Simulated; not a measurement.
Species: sum formula NH5F, charge 1, multiplicity 1. It need not be the lowest isomer of its formula. 
Coordinates optimised at B3LYP-D3(BJ)/def2-TZVP:
SMILES: F.[NH4+]
```xyz
7

N      0.3126     1.2545    -0.3964
H      0.1873     0.2533    -0.1630
H     -0.5071     1.5886    -0.9098
H      1.1480     1.3799    -0.9732
F     -0.3512    -1.2873     0.4271
H     -0.2678    -2.2119     0.5097
H      0.4125     1.7944     0.4670
```
Charge +1, spin multiplicity 1.

Basis-set convergence of Hartree-Fock and CCSD correlation energies (hartree) with the program. Cores are frozen in the correlated levels unless marked. Spin-orbit coupling is left out. No relativistic terms.

```tsv
basis	functions	E(HF)	E(corr, CCSD)
def2-SVP	53	-156.45247	-0.41197
def2-TZVPP	132	…	…
```

Problem. Some entries are withheld; supply them.

Solution. 
- def2-TZVPP, E(HF): -156.64883
- def2-TZVPP, E(corr, CCSD): -0.51897
